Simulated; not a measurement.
The gradient vanishes at this geometry of CH5FSi2 (point group Cs).

```xyz
9

F     -0.4461     1.9211     0.9362
Si    -0.9862    -0.7961    -0.0406
Si     1.2373    -0.2713    -0.0580
C     -0.2244     0.9500    -0.0262
H     -1.4080    -1.3077     1.2761
H     -1.9047    -1.1532    -1.1372
H      1.8629    -0.5356     1.2505
H      2.2022    -0.1838    -1.1695
H     -0.3330     1.3764    -1.0311
```
Charge 0, spin multiplicity 1.

Task: Minimum or saddle, according to frozen-core MP2/def2-TZVP, restricted?

Result: Minimum. Vibrational wavenumbers (cm⁻¹): 200, 228, 344, 420, 436, 557, 588, 607, 670, 713, 742, 928, 930, 943, 1112, 1321, 2297, 2300, 2321, 2328, 3068. Another start of this set ends 63.3 kcal/mol lower at this level (F[SiH2]C=[SiH2]; C1).
